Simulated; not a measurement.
A set of 12 reactions (redistribution), with CCSD(T)/CBS values in kJ/mol:

| reaction | ΔE |
| --- | --- |
| `NBO[SiH3]` + `[NH2][Zn][O]CF` → `FCOBO[SiH3]` + `[NH2][Zn][NH2]` | 26.6 |
| `[NH2][SbH][OH]` + `[CH3][Zr]([NH2])([F])[F]` → `[CH3][SbH][OH]` + `[NH2][Zr]([NH2])([F])[F]` | -86.2 |
| `[NH2][Mg][N]([SiH3])[SiH3]` + `[CH3][Zn][N](C)C` → `C[N](C)[Mg][NH2]` + `[CH3][Zn][N]([SiH3])[SiH3]` | 12.2 |
| `FBC(F)Cl` + `FCO[SiH3]` → `FBOCF` + `FC([SiH3])Cl` | -39.7 |
| `[SiH3]BOCS` + `CNBF` → `CNB[SiH3]` + `FBOCS` | -24.5 |
| `BC[SiH3]` + `F[CH]([GeH3])Br` → `B[CH]([GeH3])Br` + `FC[SiH3]` | 11.7 |
| `CB[SiH2]S` + `CS[SiH3]` → `CB[SiH3]` + `[SiH3]SCS` | 110.1 |
| `N[SiH](O)[Si](N)(F)F` + `N[SiH2]O[SiH](N)Cl` → `N[SiH2][Si](N)(F)F` + `N[Si@H](Cl)O[Si@@H](N)O` | -12.1 |
| `O[SiH](O)[O][AlH2]` + `O[SiH](F)C[SiH3]` → `O[SiH]([SiH3])[O][AlH2]` + `OC[SiH](O)F` | 252.1 |
| `[SiH3]C[SiH2]Br` + `[F][Hf]([F])([F])[SeH]` → `[SiH3]C[SiH2][SeH]` + `[F][Hf]([F])([F])[Br]` | -28.2 |
| `C[SiH](Cl)[SnH3]` + `O[SiH2][GeH3]` → `C[SiH](Cl)[SiH2]O` + `[GeH3][SnH3]` | -6.3 |
| `[GeH3][SiH2][GeH2][GeH3]` + `[GeH3][SiH2][GeH2][SiH2][GeH2][GeH3]` → `[GeH3][SiH2][GeH2][SiH2][GeH3]` + `[GeH3][GeH2][SiH2][GeH2][GeH3]` | -0.1 |

Isolated molecules relaxed with PBE0-D4/def2-TZVP; ΔE leaves out vibrations. CCSD(T)/CBS adds triple-zeta CCSD(T) − MP2 to the extrapolated MP2 energy (def2 sets, frozen cores). This one scheme is used for every species. DFT in def2-TZVPP. B3LYP here is the variant with VWN-RPA as its local correlation; programs differ in this. Elements past krypton have def2 core potentials. For Br, Ge, Hf, Mg, Sb, Se, Sn, Zr outer-core shells are correlated without core-valence functions, which leaves a few kJ/mol of doubt a bond. Scalar relativity is left out up to krypton. Each species was taken in one conformer, which may not be the lowest.

Question: Give the mean, mean absolute and largest difference (level minus CCSD(T)/CBS, kJ/mol) for: r2SCAN-D4, B3LYP-D4, ωB97X-V, B2PLYP, PBE, r2SCAN, PBE0, HF/def2-TZVPP, MP2/def2-TZVPP, SCS-MP2/def2-TZVPP, CCSD/def2-TZVPP, CCSD(T)/def2-TZVPP, SCS-MP2/def2-QZVPP, HF/CBS(def2). (An estimate is asked.)

Answer: The calculation gave: 
```csv
level,mean,mean absolute,largest
r2SCAN-D4,0.6,2.5,8.3
B3LYP-D4,-1.1,2.8,-14.9
ωB97X-V,-0.6,2.5,-13.1
B2PLYP,0.2,1.5,-3.7
PBE,-1.9,4.9,-33.5
r2SCAN,0.7,2.5,8.5
PBE0,-1.0,3.1,-19.7
HF/def2-TZVPP,1.5,4.5,8.4
MP2/def2-TZVPP,0.7,2.6,13.3
SCS-MP2/def2-TZVPP,0.3,1.8,6.2
CCSD/def2-TZVPP,-0.2,0.9,-2.8
CCSD(T)/def2-TZVPP,-0.5,1.0,-2.6
SCS-MP2/def2-QZVPP,0.7,1.6,8.4
HF/CBS(def2),1.9,4.7,9.9
```

The largest T1 diagnostic in the set is 0.017, for `[NH2][Zr]([NH2])([F])[F]` (customary mark 0.02).

CCSD(T)/CBS is a level of theory with its own doubt, and the functionals carry their triple-zeta basis error, so these figures describe this set and don't rank the functionals.

Wall-clock times of runs on species here (5 to 20 atoms): PBE0-D4/def2-TZVPP single point (48 runs), 1.2 to 23 s each on 2 to 6 threads, plus one NVIDIA H100 GPU for 9 of the runs; wB97X-V/def2-TZVPP single point (48 runs), 2.8 to 42 s each on 2 to 6 threads, plus one NVIDIA H100 GPU for 9 of the runs; MP2/def2-QZVPP single point (43 runs), 5.5 to 50 s each on 2 to 6 threads, plus one NVIDIA H100 GPU for 9 of the runs; PBE0-D4/def2-TZVP vibrational analysis (35 runs), 37 s to 5.4 min each on 2 to 4 threads, plus one NVIDIA H100 GPU for 5 of the runs. They ran on various AMD EPYC, Arm Neoverse and Intel Xeon processors (where recorded). Some hosts and some GPUs were shared, so the times are rough. The program was a development build.
